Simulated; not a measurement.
Values are calculated unless marked as measured or tabulated.
Np2+, 91 electrons, occupied as [Rn] 5f5.

Level of theory: scalar-relativistic Kohn-Sham, r2SCAN, spin-unpolarised, spherical densities, finite nucleus; meta-GGA in the generalised Kohn-Sham scheme; Fermi nuclear charge, rms radius 5.7436 fm (a radial shooting solver on a logarithmic mesh with Libxc functionals).

Energy parts (hartree):
| part | energy |
|---|---|
| total | -28751.0642 |
| kinetic | 33921.9691 |
| electron-nucleus | -72843.1587 |
| Hartree | 10651.3800 |
| exchange-correlation | -481.2545 |

Orbitals (lengths in bohr, moments of r in powers of bohr; <r^-3> diverges for s and p1/2; r(max) is where P^2 peaks):
orbital  occ.  eigenvalue (hartree)      <r^2>    r(max)      <r>  <r^-3>
1s          2             -4379.320  0.0002541  0.007970  0.01344       -
2s          2             -823.9164   0.003788   0.04750  0.05639       -
2p          6             -682.3136   0.003405   0.04070  0.05269   49760
3s          2             -209.5970    0.02423    0.1344   0.1454       -
3p          6             -170.2495    0.02609    0.1374   0.1499   12150
3d         10             -136.5007    0.02178    0.1126   0.1365    1333
4s          2             -54.34783     0.1116    0.2994   0.3146       -
4p          6             -41.45376     0.1304    0.3202   0.3390    3211
4d         10             -28.57408     0.1424    0.3233   0.3518   322.2
4f         14             -15.01619     0.1412    0.2811   0.3475   72.15
5s          2             -12.44674     0.4794    0.6219   0.6551       -
5p          6              -8.45385     0.6093    0.6904   0.7370   758.3
5d         10              -4.24360     0.8496    0.7787   0.8646   62.48
5f          5              -0.51036      2.637     1.030    1.451   5.838
6s          2              -2.25034      2.377     1.330    1.458       -
6p          6              -1.30774      3.618     1.594    1.795   117.8
6d          0              -0.46292      8.955     2.271    2.789   4.919
7s          0              -0.49618      14.36     3.254    3.587       -
7p          0              -0.32711      24.50     4.226    4.692   14.78

The highest occupied level is 5f at -13.888 eV. The electron density at the nucleus is 7.463e+06 e/bohr^3 (large components only). The density falls to 0.001 e/bohr^3 at r = 3.78 bohr. For comparison, the ionisation energy in NIST's Atomic Spectra Database is 19.7 eV (semi-empirical). In exact Kohn-Sham theory the highest level is minus the ionisation energy, but local and semilocal functionals leave it too shallow, through self-interaction and a potential that decays too fast; potentials with the right tail come closer. Summed over all electrons, <r^2> = 57.62 bohr^2, which gives a Langevin (diamagnetic) susceptibility term of -45.6 x 10^-6 cm^3/mol.

Beside tabulated values, note that spin-unpolarised runs miss the spin-polarisation part of the exchange energy of open shells, and scalar-relativistic runs lack spin-orbit coupling.

Timing: the calculation behind this took 0.17 s on one thread (processor not recorded).
